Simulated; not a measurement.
Results of a calculation; reference values are marked as such.
Ni, configuration [Ar] 3d7.75 4s2 4d0.25 (fractional occupations, a model configuration). Code: a radial shooting solver on a logarithmic mesh with Libxc functionals. Model: scalar-relativistic Kohn-Sham, exchange-only r2SCAN, spin-unpolarised, spherical densities, finite nucleus; meta-GGA in the generalised Kohn-Sham scheme; Fermi nuclear charge, rms radius 3.7757 fm.

Normalised radial functions P(r) = r R(r), r in bohr:

```
   r/bohr * 2s, o 3s (the largest magnitude, 2.06, reaches the edge; | marks zero, & curves that meet)
  0.01025                             |   o    *
  0.01458                             |   o      *
  0.02073                             |    o       *
  0.02924                             |    o        *
  0.04157                             |   o       *
  0.05911                             | o   *
  0.08338                         * o |
   0.1186            *         o      |
   0.1672   *                o        |
   0.2378  *                    o     |
   0.3381           *                 |   o
   0.4769                     *       |             o
   0.6781                           * |                o
   0.9643                             *           o
     1.36                             *    o
    1.934                             *o
     2.75                             &
    3.879                             &
    5.516                             &
    7.843                             &
    11.06                             &
    15.73                             &
    22.37                             &
    31.55                             &
    44.86                             &
    63.79                             &
    89.98                             &
```

2s: eigenvalue -995.40 eV, 1 radial node at r = 0.0728 bohr, <r> = 0.244 bohr, 90 % of the charge inside 0.378 bohr. 3s: eigenvalue -118.05 eV, 2 radial nodes at r = 0.0703, 0.300 bohr, <r> = 0.738 bohr, 90 % of the charge inside 1.11 bohr.

Run time: the run behind this needed 0.15 s (wall time) on one thread (processor not recorded).
